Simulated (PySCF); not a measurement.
The multiplicity was assumed; other spin states weren't computed.

CuH12N4O (charge +2) (charge 2, multiplicity 4)

Method: PySCF with TPSSh-D3(BJ)/def2-TZVP // r2SCAN-D4/def2-SVP.

```json
{
  "highest_occupied_spin_orbital": "-16.03 eV",
  "charge on the central atom (Mulliken)": "0.18 e",
  "charge on the central atom (meta-Löwdin)": "1.15 e",
  "spin population on the central atom (Mulliken)": "0.73",
  "total_energy": "-52830.88 eV",
  "cost": "very roughly 60 core-minutes"
}
```

Bonded distances (Å): Cu1–O2 1.971, Cu1–N3 2.072, Cu1–N7 2.058, Cu1–N11 2.072, Cu1–N15 2.058, N3–H4 1.027, N3–H5 1.029, N3–H6 1.027, N7–H8 1.027, N7–H9 1.027, N7–H10 1.029, N11–H12 1.029, N11–H13 1.027, N11–H14 1.027, N15–H16 1.027, N15–H17 1.027, N15–H18 1.029. Angles (°): O2–Cu1–N3 89.0, O2–Cu1–N7 94.5, O2–Cu1–N11 89.0, O2–Cu1–N15 94.5, N3–Cu1–N7 90.1, N3–Cu1–N11 178.1, N3–Cu1–N15 90.1, N7–Cu1–N11 90.1, N7–Cu1–N15 171.0, N11–Cu1–N15 90.1, Cu1–N3–H4 112.1, Cu1–N3–H5 114.3, Cu1–N3–H6 112.2, H4–N3–H5 106.3, H4–N3–H6 104.9, H5–N3–H6 106.3, Cu1–N7–H8 115.7, Cu1–N7–H9 115.7, Cu1–N7–H10 106.6, H8–N7–H9 105.1, H8–N7–H10 106.5, H9–N7–H10 106.5, Cu1–N11–H12 114.3, Cu1–N11–H13 112.2, Cu1–N11–H14 112.1, H12–N11–H13 106.3, H12–N11–H14 106.3, H13–N11–H14 104.9, Cu1–N15–H16 115.7, Cu1–N15–H17 115.7, Cu1–N15–H18 106.6, H16–N15–H17 105.1, H16–N15–H18 106.5, H17–N15–H18 106.5.
Charge +2, spin multiplicity 4.
